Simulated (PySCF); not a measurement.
From one molecule to another.

First species: C4H9NOSi2.
Atom-mapped SMILES: `[H]/[N:1]=[CH:2]\[C@@:3]1([SiH3:4])[CH:5]=[CH:6][O:7][SiH2:8]1` (hydrogens: H9 on N1; H10 on C2; H11, H12, H13 on Si4; H14 on C5; H15 on C6; H16, H17 on Si8)

Second species: C6H7FO.
SMILES: `CCc1ccc(F)o1`

Levels: wB97X-D/def2-SVPD for dipole moment, HOMO energy, LUMO energy, HOMO–LUMO gap, static isotropic polarisability and electronic spatial extent ⟨r²⟩ about the centre of nuclear charge; TDDFT wB97X-D/def2-SVPD for lowest singlet excitation; TDA wB97X-D/def2-SVPD for lowest triplet excitation (Tamm–Dancoff); GFN2-xTB for rotational constant A and rotational constant C. Geometries: GFN2-xTB. All species are isolated and taken at one optimised geometry, non-relativistic unless stated; the electronic structure was computed with PySCF and density fitting.

Dipoles, sizes and rotational constants follow the conformer. The torsions of the flexible species, by atom-mapped SMILES:
- `[H]/[N:1]=[CH:2]\[C@@:3]1([SiH3:4])[CH:5]=[CH:6][O:7][SiH2:8]1`: N1–C2–C3–Si4 80°
- `[CH3:1][CH2:2][c:3]1[cH:4][cH:5][c:6]([F:7])[o:8]1`: C1–C2–C3–C4 94°

Values for the first species:

```
Dipole moment                                                     : 1.96 D
HOMO energy                                                       : -8.52 eV
LUMO energy                                                       : 1.18 eV
HOMO–LUMO gap                                                     : 9.70 eV
Lowest singlet excitation                                         : 5.15 eV
Lowest triplet excitation (Tamm–Dancoff)                          : 4.20 eV
Static isotropic polarisability                                   : 103.5 au
Electronic spatial extent ⟨r²⟩ about the centre of nuclear charge : 1271 bohr²
Rotational constant A                                             : 1.962 GHz
Rotational constant C                                             : 1.086 GHz
```

Q: Estimate the same properties for the second species, and the change in each.

A: 
```tsv
property	first	second	second less first
dipole moment	1.96 D	2.10 D	+0.14 D
HOMO energy	-8.52 eV	-8.15 eV	+0.37 eV
LUMO energy	1.18 eV	2.05 eV	+0.87 eV
HOMO–LUMO gap	9.70 eV	10.20 eV	+0.50 eV
lowest singlet excitation	5.15 eV	6.14 eV	+0.99 eV
lowest triplet excitation (Tamm–Dancoff)	4.20 eV	4.05 eV	-0.15 eV
static isotropic polarisability	103.5 au	71.7 au	-31.8 au
electronic spatial extent ⟨r²⟩ about the centre of nuclear charge	1271 bohr²	1030 bohr²	-241 bohr²
rotational constant A	1.962 GHz	4.776 GHz	+2.814 GHz
rotational constant C	1.086 GHz	1.136 GHz	+0.050 GHz
```

On the first: A dipole of 1.96 D is allowed in C1, and pure rotational transitions are dipole-allowed. No computed singlet falls in the visible range (750 to 380 nm, 1.65 to 3.26 eV); S1 lies 1.89 eV above its blue end.

On the second: The principal polarisabilities are 54.6, 71.2 and 89.3 au; their mean is the isotropic value. A dipole of 2.10 D is allowed in C1, and pure rotational transitions are dipole-allowed.

Of two timed runs behind this (TDDFT wB97X-D/def2-SVPD; inputs of 15 to 17 atoms), the shorter needed 58 s of wall time and the longer 96 s, on one thread of Arm Neoverse V1 or Intel Xeon at 2.7 GHz. The hosts were shared with other jobs.
